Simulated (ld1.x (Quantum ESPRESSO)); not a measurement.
**Ni: PAW pseudisation with PBE, non-relativistic reference atom.**

* Element: nickel
* Generator: ld1.x (Quantum ESPRESSO) 7.5
* Type: PAW
* Functional: PBE
* Relativity: non-relativistic
* Frozen core: [Ar]
* Valence charge: 10
* Reference configuration: 3d7 4s0 4p0 (charge +3)
* Partial waves: 4s (bound, empty): rcut 1.30, rcutus 1.50 bohr; 4s channel at -1.6 Ry: rcut 1.30, rcutus 1.50 bohr; 4p (bound, empty): rcut 1.60, rcutus 2.20 bohr; 4p channel at 2.45 Ry: rcut 1.60, rcutus 2.20 bohr; 3d (bound): rcut 0.80, rcutus 1.10 bohr; 3d channel at 1.7 Ry: rcut 0.80, rcutus 1.10 bohr
* Local potential: all-electron potential smoothed inside 0.85 bohr (lloc = -1)
* Core correction: a·sin(br)/r model core inside 0.60 bohr
* Augmentation charge: BESSEL, radius 0.85 bohr

All-electron outer shells of the reference configuration (PBE, non-relativistic, ld1.x):

| shell | level (eV) | outermost node (bohr) | outermost maximum (bohr) |
| --- | --- | --- | --- |
| 3p | -109.94 | 0.27 | 0.65 |
| 3d | -47.36 | – | 0.62 |
| 4s | -33.06 | 0.91 | 1.90 |
| 4p | -25.34 | 0.96 | 2.18 |

Q: Does the generator finish with these settings?

A: Yes, a potential is produced.

Q: What does a ghost test show?

A: Ghost state, extra bound levels that the all-electron valence spectrum of the same l lacks: p at -23.2 eV (s not tested). A true bound ghost makes a file unfit for plane-wave use.

Q: Is the overlap operator S = 1 + Σ q|β⟩⟨β| positive definite (Bessel basis up to 400 Ry)?

A: No: its lowest eigenvalue is -0.126, in the s channel, so the generalised eigenproblem breaks down once the basis is large enough.

Its largest configuration-test error is -569 meV (3d9 4s0 4p0). 3 of 7 tests not solved or not reliable. Not counted: 3d8 4s2 4p0 (solver errors, printed error -15.4 eV); 3d8 4s1 4p0 (solver errors, printed error -4.3 eV); 3d9 4s1 4p0 (solver errors, printed error -1026 eV).

Its overlap operator is not positive definite in a basis up to 400 Ry (lowest eigenvalue s -0.13), so the file is unfit for use: the generalised eigenproblem breaks down once the basis is large enough, and its test numbers describe a broken file.

The calculation behind this needed 2.9 s of wall time on one thread (processor not recorded).
